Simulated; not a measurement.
Results of a calculation; reference values are marked as such.
All-electron atom: neutral radium in [Rn] 7s1 7d1 (not the ground configuration). Level of theory: scalar-relativistic Kohn-Sham, PBE, spin-polarised, spherical densities, finite nucleus; open shells are filled with parallel spins first (spin-orbit coupling, left out, can overturn this in heavy ions); Fermi nuclear charge, rms radius 5.7211 fm (a radial shooting solver on a logarithmic mesh with Libxc functionals). Some entries of the table are withheld. Estimate them.

orbital,occ.,eigenvalue (hartree),<r> (bohr),<1/r> (bohr^-1)
1s up,1,-3826.461,0.01457,113.5
1s down,1,-3826.461,0.01457,113.5
2s up,1,-703.4006,0.06121,26.72
2s down,1,-703.4004,0.06121,26.72
2p up,3,-593.0283,0.05640,22.83
2p down,3,-593.0282,0.05640,22.83
3s up,1,-174.5807,0.1579,9.882
3s down,1,-174.5806,0.1579,9.882
3p up,3,-143.5550,0.1611,8.773
3p down,3,-143.5548,0.1611,8.773
3d up,5,-114.6983,0.1463,8.180
3d down,5,-114.6981,0.1463,8.180
4s up,1,-42.91833,0.3439,4.293
4s down,1,-42.91812,0.3439,4.293
4p up,3,-32.76114,0.3687,3.815
4p down,3,-32.76091,0.3687,3.815
4d up,5,-21.88656,0.3842,3.443
4d down,5,-21.88629,0.3842,3.443
4f up,7,-10.13348,0.3877,3.087
4f down,7,-10.13320,0.3877,3.087
5s up,1,-9.01693,0.7318,1.891
5s down,1,-9.01642,0.7318,1.891
5p up,3,-5.98422,0.8255,1.633
5p down,3,-5.98358,0.8255,1.634
5d up,5,-2.66111,0.9956,1.322
5d down,5,-2.66005,0.9955,1.322
6s up,1,(1),1.675,0.7786
6s down,1,(2),1.672,0.7796
6p up,3,-0.72644,2.090,0.6128
6p down,3,-0.72015,2.077,0.6166
7s up,1,-0.20507,(3),0.2896
7s down,0,-0.17697,(4),0.2963
7d up,1,-0.02864,(5),0.09805

Answer. 
(1) 6s up eigenvalue (hartree): -1.40027
(2) 6s down eigenvalue (hartree): -1.39750
(3) 7s up <r> (bohr): 4.326
(4) 7s down <r> (bohr): 4.237
(5) 7d up <r> (bohr): 12.31

Cost: the run behind this took 0.49 s of wall time on one thread (processor not recorded).
